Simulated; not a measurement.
Species: Bk XCIII. Configuration: [He] 2s2 2p1.

Calculated with a radial shooting solver on a logarithmic mesh with Libxc functionals: scalar-relativistic Kohn-Sham, PBEsol, spin-polarised, spherical densities, point nucleus; open shells are filled with parallel spins first (spin-orbit coupling, left out, can overturn this in heavy ions).

Energy parts (hartree):
total: -14875.3311
kinetic: 20348.3549
electron-nucleus: -35500.5773
Hartree: 389.1142
exchange-correlation: -112.2228

Orbitals (lengths in bohr, moments of r in powers of bohr; r(90%) holds 90 % of the orbital's charge):
\begin{tabular}{lrrrrr}
orbital & occ. & eigenvalue (hartree) & r(90%) & <r^2> & <r> \\ \hline
1s up & 1 & -5333.094 & 0.0234 & 0.0002225 & 0.01254 \\
1s down & 1 & -5332.001 & 0.0234 & 0.0002223 & 0.01253 \\
2s up & 1 & -1341.770 & 0.0799 & 0.003122 & 0.05121 \\
2s down & 1 & -1339.595 & 0.0800 & 0.003126 & 0.05124 \\
2p up & 1 & -1172.362 & 0.0781 & 0.002805 & 0.04794 \\
2p down & 0 & -1169.957 & 0.0782 & 0.002811 & 0.04798 \\
3s up & 0 & -563.1779 & 0.178 & 0.01710 & 0.1222 \\
3s down & 0 & -562.5102 & 0.178 & 0.01712 & 0.1223 \\
3p up & 0 & -513.4582 & 0.183 & 0.01763 & 0.1233 \\
3p down & 0 & -512.7650 & 0.183 & 0.01766 & 0.1234 \\
3d up & 0 & -487.5221 & 0.165 & 0.01356 & 0.1086 \\
3d down & 0 & -486.7038 & 0.165 & 0.01360 & 0.1088 \\
\end{tabular}

The highest occupied level is 2p up at -31902 eV. Summed over all electrons, <r^2> = 0.009497 bohr^2, which gives a Langevin (diamagnetic) susceptibility term of -0.00752 x 10^-6 cm^3/mol. The density falls to 0.001 e/bohr^3 at r = 0.22 bohr.

Time and hardware: the run behind this took 0.08 s (wall time) on one thread (processor not recorded).
